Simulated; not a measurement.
The same path of CH₄OSi₂ (8 atoms, charge 0, multiplicity 1) was run twice with different band settings. Lost on the way: Si4–H7. Made: O1–Si4, C3–H7.

These are results of UKS B3LYP-D4/def2-SVP, not measurements.

Relaxed end points:

```xyz
8
Properties=species:S:1:pos:R:3
O 0.684 -0.901 3.139
Si 0.733 -0.694 1.628
C 0.732 -0.430 -0.044
Si -0.634 0.515 -0.867
H 1.575 -0.847 -0.607
H -1.606 0.932 0.189
H -0.128 1.739 -1.559
H -1.357 -0.313 -1.879
```

```xyz
8
Properties=species:S:1:pos:R:3
O -0.476 -0.611 1.534
Si 1.216 -0.417 1.440
C 0.916 0.236 -0.401
Si -0.899 -0.072 -0.039
H 1.387 -0.381 -1.186
H -1.795 1.117 0.028
H 1.226 1.283 -0.567
H -1.576 -1.155 -0.809
```

Common settings: spring 5.0 eV/Å²; optimiser quadratic models (default); start path through a guess of the saddle point; force threshold 0.05 eV/Å; iteration limit 60; end points relaxed.

| run | movable images | climbing image |
| --- | --- | --- |
| 1 | 7 | yes |
| 2 | 1 | no |

What does each run give, and how far can it be trusted?

Run 1: converged after 32 iterations, highest image 1.914 eV above the first end. Neighbouring images differ by up to 2.2 eV, so the band resolves the path poorly. A vibrational analysis at the climbing image gives one clearly imaginary mode, 1142i cm⁻¹: a first-order saddle point.
Run 2: converged after 29 iterations, highest image 0.528 eV above the first end. Neighbouring images differ by up to 3.0 eV, so the band resolves the path poorly. No image climbed, so the highest image needn't sit at the top of the path. A band with more images between the same ends climbed to 1.91 eV, so this one has probably stepped over the top. So few images can step over the top or miss a turn of the path.
The orbitals were unrestricted but ended closed-shell.

Wall-clock times: B3LYP-D4/def2-SVP relaxation (2 runs, 8 atoms), 19 to 38 s each; B3LYP-D4/def2-SVP vibrational analysis, 38 s; B3LYP-D4/def2-SVP path search (2 runs, 8 atoms), 40 s to 5.3 min each. They ran on 2 threads of Intel Xeon 6975P-C (Granite Rapids). Launch command: `dft run input.yaml --threads 2 --pin off --max-ram 3072MiB --backend cpu --events-out ev --progress --plain --runs-dir out`. Each time covers all that its run computed. The hosts were shared, so the times are rough. The program was a development build.
